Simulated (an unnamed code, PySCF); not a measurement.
Gas-phase reaction R1 → P1, each structure at its B3LYP-D3(BJ)/def2-TZVP stationary point, reached from a drawn start; harmonic modes at that level show minima.
R1, BFGeH6O (SMILES B[O][GeH3].F) (charge 0, multiplicity 1, Z-matrix in Å and degrees):
```
O
B 1 1.3515
H 2 1.1931 1 117.62
H 2 1.1978 3 122.29 1 -180.00
Ge 1 1.8327 2 127.14 3 179.99
H 5 1.5296 1 104.94 2 120.33
H 5 1.5296 6 113.00 1 -113.80
H 5 1.5328 6 113.35 7 -130.71
H 1 1.6759 2 122.50 3 0.03
F 9 0.9458 1 168.34 2 179.95
```
P1, BFGeH6O (SMILES BF.[OH][GeH3]) (charge 0, multiplicity 1):
```xyz
10

B     -1.465    -0.800     1.085
H     -1.288    -1.977     1.114
H     -2.334    -0.256     0.480
F     -0.666    -0.040     1.834
Ge     1.079     0.237    -1.072
H      1.257     0.651    -2.535
H     -0.136    -0.717    -0.919
H      2.330    -0.459    -0.504
O      0.744     1.759    -0.198
H      0.479     1.603     0.715
```

P less R. No zero-point or thermal terms; no spin–orbit coupling. One arrangement of each flexible species, with no search for the lowest. No counterpoise correction.

Frozen-core correlation throughout. In cc and def2 sets filled d and f shells under p-block atoms count as core. CBS: X⁻³ extrapolation of the correlation energy, Hartree–Fock from the larger set.

Programs: unnamed code; PySCF for the D3/D4 terms. All values are computed, each at the level named.

The comparison value is 28.5 kJ/mol (MP2/CBS(aug-cc-pVTZ, aug-cc-pVQZ) + ΔCCSD(T)/aug-cc-pVTZ). It is a level with limits of its own, not the exact answer.

Order these levels by how close they come to the comparison value for the reaction energy, closest first: B97M-V/def2-TZVPPD, HF/aug-cc-pVDZ, B3LYP-D4/def2-TZVPPD, BLYP-D4/def2-TZVPPD, HF/aug-cc-pVTZ. Give each level's value less the comparison value.

B3LYP-D4/def2-TZVPPD (0.9 kJ/mol), BLYP-D4/def2-TZVPPD (1.7 kJ/mol), HF/aug-cc-pVDZ (-3.0 kJ/mol), B97M-V/def2-TZVPPD (-8.4 kJ/mol), HF/aug-cc-pVTZ (-12.8 kJ/mol)
